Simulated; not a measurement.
C₃H₉O₃Pr⁺, that is Pr(OMe)3 with one electron fewer. Charge 1, multiplicity 4. Geometry r2SCAN-D4/def2-SVP, that of the neutral triplet.

```xyz
16

Pr    1.1993   -0.2744   -0.4238
O     0.1088    0.3948   -2.0879
C    -0.7844    0.9233   -3.0074
H    -0.9465    0.2383   -3.8650
H    -0.4274    1.8863   -3.4272
H    -1.7796    1.1166   -2.5579
O     0.4119   -2.0256    0.4220
C    -0.2874   -3.0067    1.1081
H     0.2863   -3.9548    1.1671
H    -1.2540   -3.2463    0.6196
H    -0.5163   -2.7037    2.1505
O     1.1694    1.2257    1.0377
C     0.7889    2.1497    1.9998
H     0.8853    3.1922    1.6334
H     1.4113    2.0702    2.9146
H    -0.2655    2.0145    2.3163
```

In the def2 sets Pr takes a core potential; there is no spin–orbit coupling. With an open 4f shell the SCF may have ended on a state above the lowest. At PBE-D4/def2-TZVP the gap within one spin of the charge 1 quartet nearly closes, so an electron or hole may be smeared out by delocalisation error. At PBE0-D4/def2-TZVP a doublet of charge 1 lies 0.57 eV below the quartet at the same geometry.

Q: Estimate the α-spin orbital energies around the gap (eV) with HF/def2-TZVP, PBE-D4/def2-TZVP, PBE0-D4/def2-TZVP.

A: 
| orbital | HF/def2-TZVP | PBE-D4/def2-TZVP | PBE0-D4/def2-TZVP |
| --- | --- | --- | --- |
| HOMO−5 | -18.96 | -11.02 | -12.74 |
| HOMO−4 | -18.69 | -10.81 | -12.54 |
| HOMO−3 | -14.81 | -10.75 | -12.50 |
| HOMO−2 | -14.79 | -10.67 | -12.34 |
| HOMO−1 | -14.56 | -8.52 | -11.90 |
| HOMO | -14.50 | -8.51 | -11.85 |
| LUMO | -3.45 | -7.92 | -5.88 |
| LUMO+1 | -1.76 | -7.68 | -5.56 |
| LUMO+2 | -1.61 | -7.50 | -5.35 |
| LUMO+3 | -1.46 | -7.13 | -5.16 |
| LUMO+4 | -0.65 | -7.11 | -4.91 |
| LUMO+5 | -0.34 | -5.84 | -4.76 |
| β HOMO | -14.56 | -10.53 | -11.46 |
| β LUMO | -5.41 | -10.46 | -10.30 |

Timing: 3 timed runs behind this (inputs of 16 atoms) took 85 s to 6.8 min of wall time each, on 4 threads of Intel Xeon at 2.7 GHz. Of these: PBE-D4/def2-TZVP single point, 85 s; PBE0-D4/def2-TZVP single point, 6.8 min. Launch command: `dft run in.yaml --threads 4 --pin off --events-out ev --progress --plain --max-ram 6963MiB`. This isn't a like-for-like benchmark. The hosts were shared with other jobs. The program was a development build.
